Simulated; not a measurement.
Results of a calculation; reference values are marked as such.
All-electron atom: the fermium ion Fm7+ in [Rn] 5f7 (the NIST ground configuration).

Code: a radial shooting solver on a logarithmic mesh with Libxc functionals. Model: scalar-relativistic Kohn-Sham, PBEsol, spin-unpolarised, spherical densities, point nucleus.

Energy parts (hartree):
total: -34713.5357
kinetic: 42664.1909
electron-nucleus: -89214.2206
Hartree: 12374.9158
exchange-correlation: -538.4218

Orbitals (lengths in bohr, moments of r in powers of bohr):
| orbital | occ. | eigenvalue (hartree) | <r^2> |
|---|---|---|---|
| 1s | 2 | -5257.388 | 0.0002039 |
| 2s | 2 | -1019.201 | 0.003014 |
| 2p | 6 | -817.8216 | 0.002845 |
| 3s | 2 | -267.0724 | 0.01937 |
| 3p | 6 | -212.3083 | 0.02162 |
| 3d | 10 | -171.2823 | 0.01815 |
| 4s | 2 | -74.24822 | 0.08783 |
| 4p | 6 | -56.44663 | 0.1054 |
| 4d | 10 | -40.81959 | 0.1139 |
| 4f | 14 | -25.02054 | 0.1076 |
| 5s | 2 | -20.21384 | 0.3558 |
| 5p | 6 | -14.47031 | 0.4583 |
| 5d | 10 | -9.05580 | 0.6050 |
| 5f | 7 | -3.99533 | 1.030 |
| 6s | 2 | -5.83109 | 1.521 |
| 6p | 6 | -4.26560 | 2.151 |
| 6d | 0 | -2.79881 | 3.440 |
| 7s | 0 | -2.48111 | 5.842 |

The highest occupied level is 5f at -108.72 eV. The density falls to 0.001 e/bohr^3 at r = 2.85 bohr. For comparison, the ionisation energy in NIST's Atomic Spectra Database is 120 eV (theoretical). In exact Kohn-Sham theory the highest level is minus the ionisation energy, but local and semilocal functionals leave it too shallow, through self-interaction and a potential that decays too fast; potentials with the right tail come closer. Summed over all electrons, <r^2> = 36.50 bohr^2, which gives a Langevin (diamagnetic) susceptibility term of -28.9 x 10^-6 cm^3/mol.

Beside tabulated values, note that spin-unpolarised runs miss the spin-polarisation part of the exchange energy of open shells, and scalar-relativistic runs lack spin-orbit coupling.

The run behind this took 0.15 s (wall time) on one thread (processor not recorded).
